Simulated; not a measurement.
`O[SiH2]/C=C\[SiH2]O` and `O[SiH2]/C=C/Cl` differ in one atom or group (the configuration at the double bond changes too).

PBE0-D4/def2-TZVP geometries, multiplicity 1. Each molecule was computed in one conformer, which needn't be the lowest.

| property | `O[SiH2]/C=C\[SiH2]O` |
| --- | --- |
| HOMO energy (PBE0/def2-TZVPP) / eV | -7.96 |
| HOMO–LUMO gap (ωB97M-V/def2-TZVPP) / eV | 10.85 |
| size of the dipole moment (PBE/def2-TZVPP) / D | 2.78 |
| LUMO energy (B3LYP/def2-TZVPP) / eV | -1.48 |
| LUMO energy (ωB97M-V/def2-TZVPP) / eV | 0.69 |
| size of the dipole moment (B3LYP/def2-TZVPP) / D | 2.90 |

Problem. What does the change do to each property? (Best estimate.)

Solution. Computed: 
| property | `O[SiH2]/C=C/Cl` | shift |
| --- | --- | --- |
| HOMO energy (PBE0/def2-TZVPP) / eV | -7.62 | 0.34 |
| HOMO–LUMO gap (ωB97M-V/def2-TZVPP) / eV | 11.14 | 0.29 |
| size of the dipole moment (PBE/def2-TZVPP) / D | 1.40 | -1.38 |
| LUMO energy (B3LYP/def2-TZVPP) / eV | -0.93 | 0.55 |
| LUMO energy (ωB97M-V/def2-TZVPP) / eV | 1.36 | 0.67 |
| size of the dipole moment (B3LYP/def2-TZVPP) / D | 1.46 | -1.44 |

With PBE0 the HOMO rises by 0.34 eV and the LUMO rises by 0.56 eV, so the gap widens by about 0.22 eV. PBE moves the HOMO by 0.21 eV and ωB97M-V by 0.38 eV. Dipoles are sizes alone; their direction can turn.

B3LYP here is the variant with VWN-RPA as its local correlation; programs differ in this.

Positive LUMOs are unbound, so they and the gaps depend on the basis.

Wall times of runs on species here (10 to 14 atoms): wB97M-V/def2-TZVPP single point (2 runs), 12 to 24 s each on 2 to 4 threads, plus one NVIDIA H100 GPU for one of the runs; PBE0-D4/def2-TZVP relaxation (2 runs), 57 to 77 s each on 2 to 4 threads, plus one NVIDIA H100 GPU for one of the runs. They ran on AMD EPYC 7R13 or Arm Neoverse V1. The hosts and some GPUs were shared, and the program was a development build.
